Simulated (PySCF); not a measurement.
Intended: H$_{6}$AlNO$_{2}$SSi (SMILES N[SiH2][S][Al]([OH])[OH]), singlet, at the geometry of the source list, CASSCF(6,8)/STO-3G (PySCF).

Here is a job for PySCF.
```python
from pyscf import gto, scf, mcscf
import numpy

mol = gto.M(
    atom='''
Si    1.319600   -0.445300    0.984000
N     1.535100    0.041900   -0.657200
S    -0.328400    0.516100    2.012500
Al   -1.442200    0.303200    0.119700
O    -1.528200    1.570000   -0.929800
O    -1.978900   -1.214300   -0.221200
H     1.129200   -1.889600    0.924000
H     2.496100   -0.001700    1.713900
H     1.859300    0.979200   -0.840200
H     0.819600   -0.212700   -1.322500
H    -1.503200    2.403000   -1.372200
H    -2.378100   -2.049700   -0.410900
''',
    basis='sto-3g',
    charge=0,
    spin=0,
    verbose=3,
)

mf = scf.RHF(mol)
mf.kernel()
mc = mcscf.CASSCF(mf, 8, 7)
mc.fix_spin_(ss=0.0)
mc.kernel()
occ = numpy.linalg.eigvalsh(mc.fcisolver.make_rdm1(mc.ci, mc.ncas, mc.nelecas))[::-1]
ss = mc.fcisolver.spin_square(mc.ci, mc.ncas, mc.nelecas)[0]
print('natural occupations', occ.round(4), ' <S^2>', round(ss, 4))
```

The log (banner, timings and long lists left out):

```
converged SCF energy = -1122.79343962739
Traceback (most recent call last):
  File "input.py", line 29, in <module>
  File "site-packages/pyscf/mcscf/mc1step.py", line 870, in kernel
  File "site-packages/pyscf/mcscf/casci.py", line 875, in check_sanity
  File "site-packages/pyscf/mcscf/casci.py", line 825, in ncore
AssertionError
```

Task: Diagnose this run.

Result: The active electrons leave an odd number for the core. The run stops with an error: `AssertionError`. Mend: 6 active electrons.
```diff
 mf.kernel()
-mc = mcscf.CASSCF(mf, 8, 7)
+mc = mcscf.CASSCF(mf, 8, 6)
 mc.fix_spin_(ss=0.0)
```
The mended run converges to -1122.82864 Eh.
